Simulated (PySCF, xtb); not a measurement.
The scaffold acetyl-X carries different groups X. Isolated molecules, 0 K electronic values unless said otherwise. One relaxed conformer stands for each flexible species; it need not be the lowest. Strings in code marks are SMILES.

Quantity: electronic energy of isomers of C3H3NO relative to `CC(=O)C#N`, in kcal/mol.

Level 1: frozen-core MP2/6-31G* // B3LYP-D3(BJ)/def2-TZVP (PySCF)
Level 2: HF/3-21G // B3LYP-D3(BJ)/def2-TZVP (PySCF)
Level 3: HF/6-31G* // B3LYP-D3(BJ)/def2-TZVP (PySCF)
Level 4: GFN2-xTB (xtb)

```json
[
 {"species": "`[C-]#[N+]C(C)=O`", "level 1": "17.3", "level 2": "5.41", "level 3": "7.49", "level 4": "11.6"}
]
```
